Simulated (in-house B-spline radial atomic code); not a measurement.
# HSE06 excitations of the dubnium ion Db⁵⁺

Method: HSE06. Computed with a B-spline radial code for spherical atoms: linear response of the closed shell [Rn] 5f14 with the functional's adiabatic kernel; scalar-relativistic (spin-free one-electron X2C), finite nucleus, no spin-orbit coupling, no double excitations, S, P, D and F terms only; shells from n = 4 respond. Only terms of natural parity with L up to 3 were computed.

Spin-orbit coupling is strong here, so these LS terms don't match observed levels.

Command:
```bash
python run_td.py task.json out
```
Settings (radii: box in bohr, nucleus in fm):
```
Z                        105
electrons                100
configuration            [Rn] 5f14
hamiltonian              x2c
method                   hse06
box_radius               16.35
rms_radius               5.95995
intervals                69
```

Run time, properties included: 5.3 s on 1 thread of AMD EPYC 9R45 96-Core Processor (Zen 5), with other jobs on the host.

The lowest states, in the order of their Tamm-Dancoff energies; the method's threshold (minus the highest occupied level) is 79.07 eV. Labels give the largest channel, * marks a mixed state, and oscillator strengths are full-response dipole values. Semilocal kernels can invert the small singlet-triplet splittings of Rydberg terms. Energies in eV:

| state | full response | Tamm-Dancoff | oscillator strength |
| --- | --- | --- | --- |
| 5f → 6d 3P | 26.544 | 26.613 | - |
| 5f → 6d 3F | 27.300 | 27.335 | - |
| 5f → 6d 1F | 28.045 | 28.054 | - |
| 5f → 6d 1P | 29.254 | 29.505 | 0.315 |
| 5f → 7s 3F | 30.16 | 30.16 | - |
| 5f → 7s 1F | 30.37 | 30.38 | - |
| 6p → 6d 3P | ? | ? | - |
| 6p → 6d 3F | 39.21 | 39.28 | - |
| 6p → 6d 1F | 41.00 | 41.03 | - |
| 5f → 7p 3D | ? | ? | - |
| 5f → 7p 1D | 42.37 | 42.38 | - |
| 6p → 7s 3P | 42.54 | 42.55 | - |
| 6p → 7s 1P | 42.95 | 43.01 | 0.0838 |
| 6p → 6d 1P | 45.98 | 47.01 | 5.59 |
| 5f → 6f 3S* | 53.01 | 53.02 | - |
| 5f → 6f 3D | 53.57 | 53.57 | - |
| 5f → 6f 1D | 53.93 | 53.94 | - |
| 6p → 7p 3S* | 53.96 | 53.97 | - |
| 5f → 7d 3P | 54.09 | 54.10 | - |
| 5f → 8s 3F | 54.16 | 54.16 | - |
| 5f → 8s 1F | 54.23 | 54.23 | - |
| 5f → 7d 3F | 54.29 | 54.29 | - |

**Question.** Where does 6p → 6d 3P lie?

**Answer.** At 38.64 eV in full response, 38.72 eV in Tamm-Dancoff.

**Question.** Where does 5f → 7p 3D lie?

**Answer.** At 41.97 eV in full response, 41.98 eV in Tamm-Dancoff.

**Question.** How large is the singlet-triplet splitting of 5f → 6d (F terms) in Tamm-Dancoff?

**Answer.** 0.719 eV, from the unrounded values.

**Question.** What polarisabilities and dispersion coefficient does the method give?

**Answer.** Dipole 3.566 bohr³, quadrupole 5.076 bohr⁵, C6 21.22 hartree·bohr⁶ for two such species.
